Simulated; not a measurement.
`[CH3][SnH2][SiH2][InH][Cl]` + H₂S → `[CH3][SnH2][SiH2]S` + `[Cl][InH2]`  (cleavage of the Si–In bond)

Calculated with an electronic-structure code (gas phase, PBE0-D4/def2-TZVP geometries, no zero-point term in ΔE). CBS: MP2 limit from def2 TZ/QZ plus the TZ coupled-cluster correction, frozen cores. This one scheme is used for every species. DFT in def2-TZVPP. B3LYP here is the variant with VWN-RPA as its local correlation; programs differ in this. Elements past krypton have def2 core potentials. For In, Sn outer-core shells are correlated without core-valence functions, which leaves a few kJ/mol of doubt a bond. One conformer a species, not always the lowest.

| level | ΔE (kJ/mol) | difference from CCSD(T)/CBS |
| --- | --- | --- |
| PBE-D4 | 2.8 | 1.0 |
| r2SCAN-D4 | -3.9 | -5.7 |
| PBE0-D4 | 0.0 | -1.8 |
| B3LYP-D4 | -0.7 | -2.5 |
| B2PLYP | -3.8 | -5.6 |
| r2SCAN | -4.9 | -6.7 |
| PBE0 | -2.9 | -4.7 |
| HF/def2-TZVPP | -16.8 | -18.6 |
| MP2/def2-TZVPP | 0.4 | -1.4 |
| SCS-MP2/def2-TZVPP | -2.9 | -4.7 |
| CCSD/def2-TZVPP | -0.6 | -2.4 |
| HF/def2-QZVPP | -17.4 | -19.2 |
| MP2/def2-QZVPP | 0.6 | -1.2 |
| SCS-MP2/def2-QZVPP | -3.1 | -4.9 |
| HF/CBS(def2) | -17.5 | -19.3 |
| CCSD/CBS(def2) | 0.2 | -1.6 |
| CCSD(T)/CBS | 1.8 | 0 |

Largest T1 diagnostic among the species: 0.014.

In def2-TZVPP, CCSD(T) changes the Hartree–Fock value by +17.9 kJ/mol (the triples alone add +1.7 kJ/mol) and MP2 changes it by +17.2 kJ/mol. The D4 term adds +4.3 kJ/mol with B3LYP and +2.9 kJ/mol with PBE0; it sums over pairs of atoms, weighted by their polarisabilities, and B3LYP, whose exchange is more repulsive, gets the larger term.

CCSD(T)/CBS has its own doubt, a few kJ/mol and more with outer-core shells, so smaller differences from it don't rank the levels.

Wall-clock times of runs on species here (3 to 13 atoms): PBE0-D4/def2-TZVPP single point (4 runs), 0.25 to 3.6 s each on 2 to 4 threads, plus one NVIDIA H100 GPU for one of the runs; PBE0-D4/def2-TZVP relaxation (4 runs), 0.6 s to 3.6 min each on 2 to 4 threads, plus one NVIDIA H100 GPU for one of the runs. They ran on various AMD EPYC and Arm Neoverse processors (where recorded). Some hosts and some GPUs were shared, so the times are rough. The program was a development build.
